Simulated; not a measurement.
Reaction (redistribution): `O[SiH](F)N[SiH2]F` + `OC#C[SeH]` → `O[Si](O)(F)N[SiH2]F` + `C#C[SeH]`

Program: an electronic-structure code. Geometries: PBE0-D4/def2-TZVP. ΔE: electronic, gas phase. CCSD(T)/CBS is the MP2 limit (def2-TZVPP, def2-QZVPP) plus CCSD(T) − MP2 in def2-TZVPP, frozen cores. Functionals use def2-TZVPP. B3LYP here is the variant with VWN-RPA as its local correlation; programs differ in this. For Se outer-core shells are correlated without core-valence functions, which leaves a few kJ/mol of doubt a bond. Scalar relativity is left out up to krypton. One conformer a species, not always the lowest.

```json
{"level": "PBE-D4", "ΔE (kJ/mol)": "-189.2", "difference from CCSD(T)/CBS": "34.1"}
{"level": "r2SCAN-D4", "ΔE (kJ/mol)": "-209.5", "difference from CCSD(T)/CBS": "13.8"}
{"level": "PBE0-D4", "ΔE (kJ/mol)": "-198.4", "difference from CCSD(T)/CBS": "24.9"}
{"level": "B3LYP-D4", "ΔE (kJ/mol)": "-208.1", "difference from CCSD(T)/CBS": "15.2"}
{"level": "ωB97X-V", "ΔE (kJ/mol)": "-207.0", "difference from CCSD(T)/CBS": "16.3"}
{"level": "ωB97M-V", "ΔE (kJ/mol)": "-213.8", "difference from CCSD(T)/CBS": "9.5"}
{"level": "B2PLYP", "ΔE (kJ/mol)": "-213.1", "difference from CCSD(T)/CBS": "10.2"}
{"level": "PBE", "ΔE (kJ/mol)": "-186.1", "difference from CCSD(T)/CBS": "37.2"}
{"level": "r2SCAN", "ΔE (kJ/mol)": "-208.7", "difference from CCSD(T)/CBS": "14.6"}
{"level": "PBE0", "ΔE (kJ/mol)": "-195.7", "difference from CCSD(T)/CBS": "27.6"}
{"level": "B3LYP", "ΔE (kJ/mol)": "-203.1", "difference from CCSD(T)/CBS": "20.2"}
{"level": "HF/def2-TZVPP", "ΔE (kJ/mol)": "-221.1", "difference from CCSD(T)/CBS": "2.2"}
{"level": "MP2/def2-TZVPP", "ΔE (kJ/mol)": "-224.3", "difference from CCSD(T)/CBS": "-1.0"}
{"level": "SCS-MP2/def2-TZVPP", "ΔE (kJ/mol)": "-221.7", "difference from CCSD(T)/CBS": "1.6"}
{"level": "CCSD/def2-TZVPP", "ΔE (kJ/mol)": "-221.4", "difference from CCSD(T)/CBS": "1.9"}
{"level": "CCSD(T)/def2-TZVPP", "ΔE (kJ/mol)": "-219.7", "difference from CCSD(T)/CBS": "3.6"}
{"level": "HF/def2-QZVPP", "ΔE (kJ/mol)": "-221.8", "difference from CCSD(T)/CBS": "1.5"}
{"level": "MP2/def2-QZVPP", "ΔE (kJ/mol)": "-226.6", "difference from CCSD(T)/CBS": "-3.3"}
{"level": "SCS-MP2/def2-QZVPP", "ΔE (kJ/mol)": "-224.0", "difference from CCSD(T)/CBS": "-0.7"}
{"level": "HF/CBS(def2)", "ΔE (kJ/mol)": "-221.9", "difference from CCSD(T)/CBS": "1.4"}
{"level": "MP2/CBS(def2)", "ΔE (kJ/mol)": "-227.8", "difference from CCSD(T)/CBS": "-4.5"}
{"level": "CCSD/CBS(def2)", "ΔE (kJ/mol)": "-225.0", "difference from CCSD(T)/CBS": "-1.7"}
{"level": "CCSD(T)/CBS", "ΔE (kJ/mol)": "-223.3", "difference from CCSD(T)/CBS": "0"}
```

Largest T1 diagnostic among the species: 0.012.

The D4 term adds −5.0 kJ/mol with B3LYP and −2.6 kJ/mol with PBE0; it sums over pairs of atoms, weighted by their polarisabilities, and B3LYP, whose exchange is more repulsive, gets the larger term. From PBE to PBE0 (25 % exact exchange), in def2-TZVPP and without D4, ΔE moves by −9.6 kJ/mol.

CCSD(T)/CBS has its own doubt, a few kJ/mol and more with outer-core shells, so smaller differences from it don't rank the levels.

Wall times of runs on species here (5 to 12 atoms): PBE-D4/def2-TZVPP single point (4 runs), 1.4 to 7 s each on 2 threads, plus one NVIDIA H100 GPU for 2 of the runs; B3LYP-D4/def2-TZVPP single point (4 runs), 2 to 14 s each on 2 threads, plus one NVIDIA H100 GPU for 2 of the runs; B97M-V/def2-TZVPP single point (3 runs), 3.3 to 5.5 s each on 2 threads, plus one NVIDIA H100 GPU for one of the runs; wB97M-V/def2-TZVPP single point (4 runs), 4.6 to 16 s each on 2 threads, plus one NVIDIA H100 GPU for 2 of the runs; PBE0-D4/def2-TZVP relaxation (4 runs), 9 s to 2.4 min each on 2 threads, plus one NVIDIA H100 GPU for 2 of the runs; PBE0-D4/def2-TZVP vibrational analysis (2 runs), 39 to 66 s each on 2 threads. They ran on AMD EPYC 7B13 or AMD EPYC 7R13. The hosts and some GPUs were shared, so the times are rough. The program was a development build.
